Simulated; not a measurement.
Ga, configuration [Ar] 3d10 4s2 4p1 (the NIST ground configuration).

Calculated with a radial shooting solver on a logarithmic mesh with Libxc functionals: Dirac Kohn-Sham, PBE, spin-unpolarised, spherical densities, point nucleus; open shells are shared between the two j in proportion to 2j + 1.

Energy parts (eV):
| part | energy |
|---|---|
| total | -52899.444 |
| kinetic | 53950.268 |
| electron-nucleus | -127640.308 |
| Hartree | 22846.095 |
| exchange-correlation | -2055.499 |

Orbitals (lengths in bohr, moments of r in powers of bohr; <r^-3> diverges for s and p1/2; r(max) is where P^2 peaks; r(90%) holds 90 % of the orbital's charge):
orbital      occ.  eigenvalue (eV)  r(90%)   r(max)  <r^-3>
1s1/2           2        -10227.06  0.0868  0.03178       -
2s1/2           2        -1261.837   0.337   0.1825       -
2p1/2           2        -1116.983   0.308   0.1445       -
2p3/2           4        -1089.329   0.313   0.1474   860.5
3s1/2           2        -148.0797   0.976   0.5646       -
3p1/2           2        -101.2732    1.04   0.5614       -
3p3/2           4         -97.6475    1.05   0.5697   113.7
3d3/2           4         -19.4278    1.39   0.5317   11.91
3d5/2           6         -18.9663    1.40   0.5347   11.58
4s1/2           2          -8.9473    3.58    1.895       -
4p1/2    0.333333          -2.6573    5.44    2.507       -
4p3/2    0.666667          -2.5416    5.56    2.555   3.635

The highest occupied level is 4p3/2 at -2.542 eV. For comparison, the ionisation energy in NIST's Atomic Spectra Database is 5.999 eV (measured). In exact Kohn-Sham theory the highest level is minus the ionisation energy, but local and semilocal functionals leave it too shallow, through self-interaction and a potential that decays too fast; potentials with the right tail come closer. Summed over all electrons, <r^2> = 40.28 bohr^2, which gives a Langevin (diamagnetic) susceptibility term of -31.9 x 10^-6 cm^3/mol. The density falls to 0.001 e/bohr^3 at r = 4.41 bohr.

Beside tabulated values, note that spin-unpolarised runs miss the spin-polarisation part of the exchange energy of open shells.

Timing: the calculation behind this took 0.15 s on one thread (processor not recorded).
